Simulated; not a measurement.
Ionisation ladder of platinum, from Pt37+ to Pt44+. Each ion is in the ground configuration listed by NIST, and IE = E(next ion) - E(this ion). Method: scalar-relativistic Kohn-Sham, r2SCAN, spin-unpolarised, spherical densities, finite nucleus; meta-GGA in the generalised Kohn-Sham scheme; Fermi nuclear charge, rms radius 5.427 fm; computed with a radial shooting solver on a logarithmic mesh with Libxc functionals.

species      configuration  IE, Delta-SCF (eV)  -e(HOMO) (eV)  HOMO  <r> HOMO (bohr)  IE, NIST (eV)    kind  error (eV)
Pt37+             [Kr] 4d5              1694.0         1666.4    4d            0.397           1680  theory       +14.0
Pt38+             [Kr] 4d4              1751.5         1723.6    4d            0.394           1763  theory       -11.5
Pt39+             [Kr] 4d3              1809.5         1781.3    4d            0.391           1821  theory       -11.5
Pt40+             [Kr] 4d2              1868.0         1839.6    4d            0.388           1883  theory       -15.0
Pt41+             [Kr] 4d1              1927.0         1898.3    4d            0.385           1941  theory       -14.0
Pt42+                 [Kr]              2213.1         2184.8    4p            0.385           2171  theory       +42.1
Pt43+    [Ar] 3d10 4s2 4p5              2272.5         2244.1    4p            0.383           2228  theory       +44.5
Pt44+    [Ar] 3d10 4s2 4p4              2332.0         2303.5    4p            0.381           2291  theory       +41.0

Reference values: NIST Atomic Spectra Database (exp. = measured, semi-emp. = semi-empirical, theory = theoretical value adopted there). The ionisation energy per charge of the ion left behind rises most, in proportion, at Pt42+ ([Kr]), from 45.880 to 51.467 eV. Spin polarisation and multiplet splitting are left out, so open shells lie too high by an amount that depends on their filling. Spin-orbit splitting is averaged out at the scalar-relativistic level.

Beside tabulated values, note that spin-unpolarised runs miss the spin-polarisation part of the exchange energy of open shells.

Cost: 9 timed runs behind this took 0.08 to 4.3 s of wall time each (median 0.09 s), on one thread (processor not recorded).
